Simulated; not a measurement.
Consider the formal exchange of groups at a P–N bond: `CNP` + `[CH3][Zn][CH]=N` → `[CH3][Zn][PH2]` + `CNC=N`.

Program: an electronic-structure code. Geometries: PBE0-D4/def2-TZVP. ΔE: electronic, gas phase. CCSD(T)/CBS is the MP2 limit (def2-TZVPP, def2-QZVPP) plus CCSD(T) − MP2 in def2-TZVPP, frozen cores. DFT in def2-TZVPP. B3LYP here is the variant with VWN-RPA as its local correlation; programs differ in this. Scalar relativity is left out up to krypton. Each species was taken in one conformer, which may not be the lowest.

`CNP`:

Z-matrix (Å, degrees):
```
C
N 1 1.448
H 1 1.093 2 110.0
H 1 1.092 2 109.0 3 117.9
H 1 1.099 2 114.1 3 -121.7
P 2 1.699 1 118.1 3 -159.3
H 2 1.009 1 113.1 3 58.0
H 6 1.420 2 98.4 1 166.7
H 6 1.434 2 104.2 1 -98.4
```

`[CH3][Zn][CH]=N`:

```xyz
9

C     0.823    0.895   -1.592
Zn   -0.152   -0.045   -0.203
C    -1.092   -0.980    1.252
N    -0.738   -1.055    2.473
H     1.220    0.195   -2.331
H     1.662    1.455   -1.173
H     0.172    1.602   -2.112
H    -2.032   -1.511    1.037
H     0.136   -0.556    2.650
```

`[CH3][Zn][PH2]`:

```xyz
8

C    -0.796    1.252    0.867
Zn   -0.079   -0.317   -0.035
P     0.715   -2.194   -1.074
H    -1.498    1.783    0.220
H     0.006    1.943    1.138
H    -1.324    0.968    1.781
H     2.038   -1.950   -0.608
H     0.936   -1.485   -2.289
```

`CNC=N`:

Cartesian coordinates in Å:
```
C 0.828 -0.718 0.418
N 0.383 0.191 -0.601
C -0.834 0.800 -0.550
N -1.781 0.618 0.278
H 1.830 -1.068 0.173
H 0.858 -0.249 1.409
H 0.172 -1.592 0.475
H 1.063 0.567 -1.236
H -0.980 1.521 -1.357
H -1.538 -0.070 0.989
```

```
       level  ΔE (kJ/mol)
    B3LYP-D4       -119.5
     ωB97M-V       -115.9
         PBE       -130.5
HF/CBS(def2)       -113.3
```

(1) What does CCSD(T)/CBS give? (Estimate.)

Largest T1 diagnostic among the species: 0.015.

Answers

(1) The program gave: -115.9 kJ/mol. The listed levels differ from it by -3.6, 0.0, -14.6, 2.6 kJ/mol.

CCSD(T)/CBS has its own doubt, a few kJ/mol, so smaller differences from it don't rank the levels.

Wall-clock times of runs on species here (8 to 10 atoms): PBE0-D4/def2-TZVPP single point (4 runs), 1.7 to 4.5 s each on 2 to 4 threads; B3LYP-D4/def2-TZVPP single point (4 runs), 2.3 to 7 s each on 2 to 4 threads; B97M-V/def2-TZVPP single point (3 runs), 4.1 to 15 s each on 2 threads; MP2/def2-QZVPP single point (2 runs), 11 to 21 s each on 2 threads; CCSD(T)/def2-TZVPP single point (2 runs), 19 to 80 s each on 2 threads; PBE0-D4/def2-TZVP vibrational analysis (3 runs), 58 s to 2.2 min each on 2 threads. They ran on various Arm Neoverse and Intel Xeon processors. The hosts were shared, and the program was a development build.
